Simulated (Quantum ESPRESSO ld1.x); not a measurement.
Species: the californium ion Cf11+. Configuration: [Hg] 5f5 6p2.

All-electron calculation, scalar-relativistic Kohn-Sham, revPBE, spin-unpolarised, spherical densities, point nucleus. Program: ld1.x of Quantum ESPRESSO 7.5.

Energy parts (hartree):
| part | energy |
|---|---|
| total | -32913.810 |
| kinetic | 39989.641 |
| electron-nucleus | -83907.853 |
| Hartree | 11528.106 |
| exchange-correlation | -523.704 |

Orbitals (lengths in bohr, moments of r in powers of bohr; r(90%) holds 90 % of the orbital's charge):
| orbital | occ. | eigenvalue (hartree) | <r^2> | r(90%) |
|---|---|---|---|---|
| 1s | 2 | -4998.89 | 0.0002169 | 0.0231 |
| 2s | 2 | -963.559 | 0.003215 | 0.0813 |
| 2p | 6 | -781.048 | 0.002992 | 0.0809 |
| 3s | 2 | -253.238 | 0.02063 | 0.197 |
| 3p | 6 | -203.377 | 0.02278 | 0.210 |
| 3d | 10 | -164.649 | 0.01908 | 0.198 |
| 4s | 2 | -71.8741 | 0.09387 | 0.412 |
| 4p | 6 | -55.6429 | 0.1118 | 0.452 |
| 4d | 10 | -40.8920 | 0.1209 | 0.479 |
| 4f | 14 | -25.7964 | 0.1154 | 0.484 |
| 5s | 2 | -21.5444 | 0.3838 | 0.825 |
| 5p | 6 | -16.3370 | 0.4894 | 0.936 |
| 5d | 10 | -11.2558 | 0.6410 | 1.09 |
| 5f | 5 | -6.42281 | 1.014 | 1.40 |
| 6s | 2 | -8.03795 | 1.521 | 1.63 |
| 6p | 2 | -6.45356 | 2.019 | 1.88 |
| 6d | 0 | -4.83594 | 2.888 | 2.26 |
| 7s | 0 | -4.18855 | 4.826 | 2.86 |

The highest occupied level is 5f at -174.77 eV. Summed over all electrons, <r^2> = 26.34 bohr^2, which gives a Langevin (diamagnetic) susceptibility term of -20.9 x 10^-6 cm^3/mol.

The calculation behind this took 0.93 s on one thread of Intel Xeon at 2.6 GHz. The host was shared with other jobs.
